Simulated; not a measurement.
Molecular dynamics of Li16H4C

input.yaml

```yaml
accuracy: low
crystal:
  lattice:
    - [6.98, 0.0, 0.0]
    - [3.49, 4.935605, 0.0]
    - [0.0, 0.0, 19.403408]
  atoms:
    - { symbol: Li, position: [-0.25, 0.5, 0.0515373] }
    - { symbol: Li, position: [0.25, 0.5, 0.0515373] }
    - { symbol: Li, position: [-0.25, 1.0, 0.0515373] }
    - { symbol: Li, position: [0.25, 1.0, 0.0515373] }
    - { symbol: Li, position: [0.00014843, -0.00059888, 0.16653305] }
    - { symbol: Li, position: [0.50045527, -0.00072055, 0.16650319] }
    - { symbol: Li, position: [0.0003746, 0.49927623, 0.16624371] }
    - { symbol: Li, position: [0.50015619, 0.49949284, 0.16977974] }
    - { symbol: Li, position: [-0.23966612, 0.49983851, 0.28598929] }
    - { symbol: Li, position: [0.23952872, 0.49995192, 0.28601013] }
    - { symbol: Li, position: [-0.25429055, 1.00828954, 0.28281704] }
    - { symbol: Li, position: [0.25485488, 0.99027912, 0.28253213] }
    - { symbol: Li, position: [-0.00296041, 0.00684148, 0.39685409] }
    - { symbol: Li, position: [0.49576088, 0.0071159, 0.39692249] }
    - { symbol: Li, position: [-0.00364339, 0.50696861, 0.40778663] }
    - { symbol: Li, position: [0.4968818, 0.50599836, 0.39900602] }
    - { symbol: C, position: [-0.01257149, 0.51519028, 0.57589431] }
    - { symbol: H, position: [0.09646426, 0.30637563, 0.5565226] }
    - { symbol: H, position: [0.05753738, 0.62666511, 0.55738027] }
    - { symbol: H, position: [-0.19342394, 0.6147353, 0.55769739] }
    - { symbol: H, position: [-0.01040129, 0.51218055, 0.63241381] }
basis:
  ecutwfc: 420.0
kpoints:
  mp_grid: { grid: [3, 3, 1] }
hamiltonian:
  xc: pbe
  dispersion: d3bj
scf:
  occupations: { method: fermi_dirac, width: 0.05 }
  lower_state_search: "off"
md:
  timestep: 0.75
  n_steps: 260
  ensemble: nvt_langevin
  temperature: 300.0
  initial_velocities: maxwell_boltzmann
  seed: 577201
  friction: 0.02
  constraints: [{ sites: [0, 1, 2, 3] }]
```

Run as:

```bash
$ dft run input.yaml --threads 1 --pin off --max-ram 3072MiB --backend cpu --events-out ev --progress --plain --runs-dir out
```

It starts from a relaxed structure.

Output, in part (step lines):

```
md step     0: t =     0.00 fs  T =   300.0 K  F+E_penalty+E_count = -3590.72922490 eV  E_kin = 0.659226 eV  (9 SCF iters)
[... lines left out ...]
```

The steps, from the saved trajectory:

```csv
time (fs),T (K),potential energy less start (eV)
0.0,300,0.000
6.0,274,0.081
12.0,275,0.158
18.0,253,0.277
24.0,275,0.376
30.0,250,0.443
36.0,251,0.483
42.0,319,0.483
48.0,304,0.427
54.0,314,0.396
60.0,344,0.342
66.0,346,0.365
72.0,258,0.352
78.0,218,0.418
84.0,213,0.417
90.0,175,0.375
96.0,211,0.357
102.0,261,0.356
108.0,284,0.371
114.0,310,0.364
120.0,348,0.381
126.0,236,0.460
132.0,217,0.454
138.0,192,0.554
144.0,239,0.517
150.0,237,0.554
156.0,317,0.447
162.0,287,0.490
168.0,267,0.518
174.0,280,0.470
180.0,252,0.532
186.0,354,0.592
192.0,315,0.682
```

All steps were run. The mean temperature of the second half is 11 % below the set value. A run of 0.2 ps of so small a system gives no equilibrium averages. Limits of this set-up: coarse k mesh, slab without dipole correction, low accuracy level.

Mean squared displacements from the first frame to the last: Li 0.11 Å², C 0.70 Å², H 3.10 Å².

Last frame:

```xyz
21
Lattice="6.9800 0.0000 0.0000 3.4900 4.9356 0.0000 0.0000 0.0000 19.4034" Properties=species:S:1:pos:R:3
Li 0.000 2.468 1.000
Li 3.490 2.468 1.000
Li 1.745 4.936 1.000
Li 5.235 4.936 1.000
Li -0.319 -0.289 3.239
Li 3.553 -0.562 3.297
Li 1.907 1.932 3.251
Li 5.066 2.428 3.391
Li 0.277 2.277 5.424
Li 3.477 2.521 5.555
Li 1.847 5.135 5.399
Li 5.648 4.880 5.338
Li -0.158 0.297 7.613
Li 3.821 -0.208 7.552
Li 1.842 2.700 7.491
Li 4.983 2.657 7.739
C 1.672 1.861 11.658
H 1.017 2.140 10.755
H 1.733 0.798 11.657
H 2.632 2.252 11.465
H 1.228 2.289 12.530
```

The run took 12 min on 1 thread of AMD EPYC 9R45 96-Core Processor (Zen 5), with other jobs on the host, peak memory 0.87 GiB.
